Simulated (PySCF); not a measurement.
PySCF input file for CH4BrGaO, SMILES C[O][GaH][Br], PBE/def2-TZVP. Geometry: TPSSh-D3(BJ)/def2-SVP. The structure was generated by enumeration; whether it is a known compound was not checked. The values are those of a single conformer.

```python
import numpy as np
from pyscf import gto, scf, dft, lo
from pyscf.data import radii
from pyscf.prop.polarizability import rks as pol

mol = gto.M(
    atom='''
    Ga   -0.84372405   -0.49865466   -0.00000000
    H    -2.38720559   -0.55556362    0.00000001
    Br    0.36627384    1.45854938    0.00000000
    O     0.11022698   -1.99478670   -0.00000000
    C     1.52067549   -2.10445752    0.00000000
    H     1.84540085   -2.66406588    0.89393913
    H     1.84540086   -2.66406589   -0.89393913
    H     2.02639637   -1.12219959   -0.00000001
    ''',
    basis='def2-TZVP',
    charge=0,
    spin=0,
    symmetry=True,
    max_memory=1600,
    verbose=4,
)
mf = dft.RKS(mol, xc='pbe').density_fit(auxbasis='def2-universal-jkfit')
mf.grids.level = 3
mf.conv_tol = 1e-10
mf.max_cycle = 100
mf.kernel()
mf.analyze()

# [left out here: the lines that compute and print the populations, bond orders and multipoles]
```

Log of the run:

```
PySCF version 2.14.0

[INPUT] verbose = 4
[INPUT] num. atoms = 8
[INPUT] num. electrons = 84
[INPUT] charge = 0
[INPUT] spin (= nelec alpha-beta = 2S) = 0
[INPUT] symmetry True subgroup None
[INPUT] Mole.unit = angstrom
[INPUT] Symbol           X                Y                Z      unit          X                Y                Z       unit  Magmom
[INPUT]  1 Ga    -0.843724050000  -0.498654660000   0.000000000000 AA   -1.594407379209  -0.942320738138   0.000000000000 Bohr   0.0
[INPUT]  2 H     -2.387205590000  -0.555563620000   0.000000010000 AA   -4.511164768131  -1.049863086572   0.000000018897 Bohr   0.0
[INPUT]  3 Br     0.366273840000   1.458549380000   0.000000000000 AA    0.692157244193   2.756258867354   0.000000000000 Bohr   0.0
[INPUT]  4 O      0.110226980000  -1.994786700000   0.000000000000 AA    0.208298803738  -3.769600539925   0.000000000000 Bohr   0.0
[INPUT]  5 C      1.520675490000  -2.104457520000   0.000000000000 AA    2.873660200439  -3.976848353581   0.000000000000 Bohr   0.0
[INPUT]  6 H      1.845400850000  -2.664065880000   0.893939130000 AA    3.487302196540  -5.034354890998   1.689300127732 Bohr   0.0
[INPUT]  7 H      1.845400860000  -2.664065890000  -0.893939130000 AA    3.487302215437  -5.034354909896  -1.689300127732 Bohr   0.0
[INPUT]  8 H      2.026396370000  -1.122199590000  -0.000000010000 AA    3.829334159113  -2.120649882199  -0.000000018897 Bohr   0.0

nuclear repulsion = 511.683489338324
point group symmetry = Cs
symmetry origin: [2.69960883e-09 3.14954357e-09 7.81821573e-19]
symmetry axis x: [ 1.00000000e+00  1.67522116e-09 -9.51971221e-10]
symmetry axis y: [ 1.67522116e-09 -1.00000000e+00 -9.43913256e-11]
symmetry axis z: [ 9.51971221e-10 -9.43914610e-11  1.00000000e+00]
num. orbitals of irrep A' = 122
num. orbitals of irrep A" = 60
number of shells = 70
number of NR pGTOs = 327
number of NR cGTOs = 182
basis = def2-TZVP
ecp = {}


[settings echo left out]
init E= -4612.63360503582
HOMO (A') = -0.301237172042218  LUMO (A") = -0.0766047220330588  gap/eV = 6.11256
cycle= 1 E= -4613.81298945942  delta_E= -1.18  |g|= 1.37  |ddm|= 2.31
HOMO (A') = -0.108723173914377  LUMO (A') = -0.033795669954614  gap/eV = 2.03888
cycle= 2 E= -4610.56574600238  delta_E= 3.25  |g|= 3.76  |ddm|= 3.49
HOMO (A') = -0.207870954806509  LUMO (A") = -0.0623510621097605  gap/eV = 3.95980
cycle= 3 E= -4613.86815286322  delta_E= -3.3  |g|= 0.945  |ddm|= 3.33
HOMO (A") = -0.246941286817329  LUMO (A") = -0.0546385269551557  gap/eV = 5.23282
cycle= 4 E= -4614.03755876322  delta_E= -0.169  |g|= 0.22  |ddm|= 0.726
HOMO (A") = -0.243731470925791  LUMO (A") = -0.0805330224374439  gap/eV = 4.44086
cycle= 5 E= -4614.04198859293  delta_E= -0.00443  |g|= 0.126  |ddm|= 0.273
HOMO (A") = -0.242860156767586  LUMO (A") = -0.0723270299987346  gap/eV = 4.64044
cycle= 6 E= -4614.04524453896  delta_E= -0.00326  |g|= 0.0381  |ddm|= 0.118
HOMO (A") = -0.244621451449521  LUMO (A") = -0.072456900626702  gap/eV = 4.68484
cycle= 7 E= -4614.04561966909  delta_E= -0.000375  |g|= 0.0111  |ddm|= 0.0374
HOMO (A") = -0.245711423779102  LUMO (A") = -0.0725981359349106  gap/eV = 4.71065
cycle= 8 E= -4614.04564704197  delta_E= -2.74e-05  |g|= 0.00321  |ddm|= 0.0097
HOMO (A") = -0.245794946045726  LUMO (A") = -0.0724974274802124  gap/eV = 4.71567
cycle= 9 E= -4614.04564929163  delta_E= -2.25e-06  |g|= 0.00107  |ddm|= 0.0032
HOMO (A") = -0.245825435285283  LUMO (A") = -0.0725179853010092  gap/eV = 4.71594
cycle= 10 E= -4614.04564945936  delta_E= -1.68e-07  |g|= 0.000295  |ddm|= 0.000634
HOMO (A") = -0.245840873173845  LUMO (A") = -0.0725196764581728  gap/eV = 4.71631
cycle= 11 E= -4614.0456494796  delta_E= -2.02e-08  |g|= 8.73e-05  |ddm|= 0.000262
HOMO (A") = -0.245831710287323  LUMO (A") = -0.0725127052891246  gap/eV = 4.71625
cycle= 12 E= -4614.04564948178  delta_E= -2.18e-09  |g|= 1.98e-05  |ddm|= 9.57e-05
HOMO (A") = -0.245833199343489  LUMO (A") = -0.0725136771847934  gap/eV = 4.71626
cycle= 13 E= -4614.04564948187  delta_E= -8.55e-11  |g|= 6.92e-06  |ddm|= 1.95e-05
HOMO (A") = -0.245833819116859  LUMO (A") = -0.07251424978194  gap/eV = 4.71627
Extra cycle  E= -4614.04564948187  delta_E= -3.64e-12  |g|= 1.07e-05  |ddm|= 1.09e-05
converged SCF energy = -4614.04564948187
**** SCF Summaries ****
Total Energy =                       -4614.045649481873625
Nuclear Repulsion Energy =             511.683489338324307
One-electron Energy =                -7444.073004661004234
Two-electron Energy =                 2318.343865840807211
Two-electron Coulomb Energy =         2499.404594060681120
DFT Exchange-Correlation Energy =     -181.060728219873766
HOMO-LUMO gap [eV] =                     4.716265705992635
Wave-function symmetry = A'
occupancy for each irrep:     A'   A"
                              31   11
**** MO energy ****
MO #1 (A' #1), energy= -481.004550516774 occ= 2
MO #2 (A' #2), energy= -370.961742508407 occ= 2
MO #3 (A' #3), energy= -61.8097707714316 occ= 2
MO #4 (A' #4), energy= -55.7227926568921 occ= 2
[...]
MO #181 (A' #121), energy= 22.0259424901606 occ= 0
MO #182 (A' #122), energy= 43.361325447737 occ= 0
 ** Mulliken pop on meta-lowdin orthogonal AOs  **
 ** Mulliken pop  **
pop of  0 Ga 1s           1.99997
pop of  0 Ga 2s           1.99959
pop of  0 Ga 3s           1.99691
pop of  0 Ga 4s           1.00749
pop of  0 Ga 5s           0.00990
pop of  0 Ga 6s           0.00090
pop of  0 Ga 2px          1.99995
pop of  0 Ga 2py          1.99995
pop of  0 Ga 2pz          1.99995
pop of  0 Ga 3px          1.99987
pop of  0 Ga 3py          1.99982
pop of  0 Ga 3pz          1.99986
pop of  0 Ga 4px          0.65081
pop of  0 Ga 4py          0.40641
pop of  0 Ga 4pz          0.29688
pop of  0 Ga 5px          0.01245
pop of  0 Ga 5py          0.01399
pop of  0 Ga 5pz          0.00214
pop of  0 Ga 6px          0.00025
pop of  0 Ga 6py          0.00032
pop of  0 Ga 6pz          0.00011
pop of  0 Ga 3dxy         1.99695
pop of  0 Ga 3dyz         1.99876
pop of  0 Ga 3dz^2        1.99649
pop of  0 Ga 3dxz         1.99857
pop of  0 Ga 3dx2-y2      1.99721
pop of  0 Ga 4dxy         0.00260
pop of  0 Ga 4dyz         0.00382
pop of  0 Ga 4dz^2        0.00110
pop of  0 Ga 4dxz         0.00185
pop of  0 Ga 4dx2-y2      0.00362
pop of  0 Ga 5dxy         0.00107
pop of  0 Ga 5dyz         0.00289
pop of  0 Ga 5dz^2        0.00073
pop of  0 Ga 5dxz         0.00162
pop of  0 Ga 5dx2-y2      0.00148
pop of  0 Ga 6dxy         0.00053
pop of  0 Ga 6dyz         0.00023
pop of  0 Ga 6dz^2        0.00023
pop of  0 Ga 6dxz         0.00019
pop of  0 Ga 6dx2-y2      0.00081
pop of  0 Ga 4f-3         0.00087
pop of  0 Ga 4f-2         0.00055
pop of  0 Ga 4f-1         0.00029
pop of  0 Ga 4f+0         0.00077
pop of  0 Ga 4f+1         0.00062
pop of  0 Ga 4f+2         0.00008
pop of  0 Ga 4f+3         0.00149
pop of  1 H 1s            1.02589
pop of  1 H 2s            0.00337
pop of  1 H 3s            0.00036
pop of  1 H 2px           0.00224
pop of  1 H 2py           0.00010
pop of  1 H 2pz           0.00009
pop of  2 Br 1s           1.99997
pop of  2 Br 2s           1.99923
pop of  2 Br 3s           1.99888
pop of  2 Br 4s           1.89902
pop of  2 Br 5s           0.00163
pop of  2 Br 6s           0.00184
pop of  2 Br 2px          1.99998
pop of  2 Br 2py          1.99998
pop of  2 Br 2pz          1.99998
pop of  2 Br 3px          1.99972
pop of  2 Br 3py          1.99968
pop of  2 Br 3pz          1.99973
pop of  2 Br 4px          1.82293
pop of  2 Br 4py          1.63619
pop of  2 Br 4pz          1.87400
pop of  2 Br 5px          0.00172
pop of  2 Br 5py          0.00103
pop of  2 Br 5pz          0.00076
pop of  2 Br 6px          0.00030
pop of  2 Br 6py          0.00033
pop of  2 Br 6pz          0.00019
pop of  2 Br 3dxy         1.99986
pop of  2 Br 3dyz         1.99987
pop of  2 Br 3dz^2        1.99988
pop of  2 Br 3dxz         1.99988
pop of  2 Br 3dx2-y2      1.99987
pop of  2 Br 4dxy         0.00448
pop of  2 Br 4dyz         0.00197
pop of  2 Br 4dz^2        0.00173
pop of  2 Br 4dxz         0.00076
pop of  2 Br 4dx2-y2      0.00274
pop of  2 Br 5dxy         0.00036
pop of  2 Br 5dyz         0.00017
pop of  2 Br 5dz^2        0.00017
pop of  2 Br 5dxz         0.00009
pop of  2 Br 5dx2-y2      0.00026
pop of  2 Br 6dxy         0.00001
pop of  2 Br 6dyz         0.00000
pop of  2 Br 6dz^2        0.00001
pop of  2 Br 6dxz         0.00001
pop of  2 Br 6dx2-y2      0.00002
pop of  2 Br 4f-3         0.00026
pop of  2 Br 4f-2         0.00016
pop of  2 Br 4f-1         0.00018
pop of  2 Br 4f+0         0.00010
pop of  2 Br 4f+1         0.00007
pop of  2 Br 4f+2         0.00004
pop of  2 Br 4f+3         0.00044
pop of  3 O 1s            1.99993
pop of  3 O 2s            1.63441
pop of  3 O 3s            0.00272
pop of  3 O 4s            0.00046
pop of  3 O 5s            0.00006
pop of  3 O 2px           1.36867
pop of  3 O 2py           1.70696
pop of  3 O 2pz           1.77651
pop of  3 O 3px           0.00252
pop of  3 O 3py           0.00417
pop of  3 O 3pz           0.00398
pop of  3 O 4px           0.00009
pop of  3 O 4py           0.00043
pop of  3 O 4pz           0.00020
pop of  3 O 3dxy          0.00125
pop of  3 O 3dyz          0.00112
pop of  3 O 3dz^2         0.00145
pop of  3 O 3dxz          0.00035
pop of  3 O 3dx2-y2       0.00236
pop of  3 O 4dxy          0.00014
pop of  3 O 4dyz          0.00012
pop of  3 O 4dz^2         0.00019
pop of  3 O 4dxz          0.00002
pop of  3 O 4dx2-y2       0.00014
pop of  3 O 4f-3          0.00011
pop of  3 O 4f-2          0.00004
pop of  3 O 4f-1          0.00007
pop of  3 O 4f+0          0.00009
pop of  3 O 4f+1          0.00014
pop of  3 O 4f+2          0.00002
pop of  3 O 4f+3          0.00025
pop of  4 C 1s            1.99985
pop of  4 C 2s            1.02112
pop of  4 C 3s            0.00314
pop of  4 C 4s            0.00122
pop of  4 C 5s            0.00009
pop of  4 C 2px           0.79166
pop of  4 C 2py           1.14279
pop of  4 C 2pz           1.14616
pop of  4 C 3px           0.00594
pop of  4 C 3py           0.00289
pop of  4 C 3pz           0.00248
pop of  4 C 4px           0.00065
pop of  4 C 4py           0.00052
pop of  4 C 4pz           0.00023
pop of  4 C 3dxy          0.00252
pop of  4 C 3dyz          0.00088
pop of  4 C 3dz^2         0.00136
pop of  4 C 3dxz          0.00298
pop of  4 C 3dx2-y2       0.00183
pop of  4 C 4dxy          0.00014
pop of  4 C 4dyz          0.00014
pop of  4 C 4dz^2         0.00018
pop of  4 C 4dxz          0.00000
pop of  4 C 4dx2-y2       0.00012
pop of  4 C 4f-3          0.00004
pop of  4 C 4f-2          0.00010
pop of  4 C 4f-1          0.00100
pop of  4 C 4f+0          0.00001
pop of  4 C 4f+1          0.00030
pop of  4 C 4f+2          0.00000
pop of  4 C 4f+3          0.00067
pop of  5 H 1s            0.87575
pop of  5 H 2s            0.00433
pop of  5 H 3s            0.00264
pop of  5 H 2px           0.00018
pop of  5 H 2py           0.00027
pop of  5 H 2pz           0.00051
pop of  6 H 1s            0.87575
pop of  6 H 2s            0.00433
pop of  6 H 3s            0.00264
pop of  6 H 2px           0.00018
pop of  6 H 2py           0.00027
pop of  6 H 2pz           0.00051
pop of  7 H 1s            0.88862
pop of  7 H 2s            0.00468
pop of  7 H 3s            0.00265
pop of  7 H 2px           0.00033
pop of  7 H 2py           0.00068
pop of  7 H 2pz           0.00010
 [note: PySCF takes these on meta-Lowdin orbitals]
 ** Mulliken atomic charges  **
charge of    0Ga =      0.58702
charge of    1H =     -0.03205
charge of    2Br =     -0.25052
charge of    3O =     -0.50899
charge of    4C =     -0.13104
charge of    5H =      0.11632
charge of    6H =      0.11632
charge of    7H =      0.10294
Dipole moment(X, Y, Z, Debye): -0.18345, -0.70015, -0.00000
Mulliken charges [ 0.434  -0.0173 -0.2669 -0.3055 -0.204   0.1197  0.1197  0.1202] spin [0. 0. 0. 0. 0. 0. 0. 0.]
lowdin charges [-0.0529 -0.0697  0.1559  0.0265 -0.3802  0.1081  0.1081  0.1042] spin [0. 0. 0. 0. 0. 0. 0. 0.]
meta_lowdin charges [ 0.587  -0.0321 -0.2505 -0.509  -0.131   0.1163  0.1163  0.1029] spin [0. 0. 0. 0. 0. 0. 0. 0.]
IAO charges [ 0.683  -0.101  -0.243  -0.5464 -0.2107  0.1451  0.1451  0.1278] spin [0. 0. 0. 0. 0. 0. 0. 0.]
bond order Ga1-H2: Mayer 0.930, Wiberg (Lowdin) 0.939
bond order Ga1-Br3: Mayer 1.062, Wiberg (Lowdin) 1.821
bond order Ga1-O4: Mayer 1.175, Wiberg (Lowdin) 1.501
bond order Ga1-C5: Mayer 0.046, Wiberg (Lowdin) 0.199
bond order O4-C5: Mayer 0.982, Wiberg (Lowdin) 1.559
bond order C5-H6: Mayer 0.962, Wiberg (Lowdin) 0.938
bond order C5-H7: Mayer 0.962, Wiberg (Lowdin) 0.938
bond order C5-H8: Mayer 0.954, Wiberg (Lowdin) 0.926
dipole / D [-0.1834 -0.7001 -0.    ] traceless quadrupole (Buckingham) / D A [[ 3.0419 -2.7969 -0.    ]
 [-2.7969 -5.605   0.    ]
 [-0.      0.      2.5631]]
ESP charges [ 0.5746 -0.1079 -0.2384 -0.3753 -0.0282  0.0678  0.0678  0.0396]
Isotropic polarizability 66.1730190767
Polarizability anisotropy 27.1693481884
```

Self-consistency was reached.
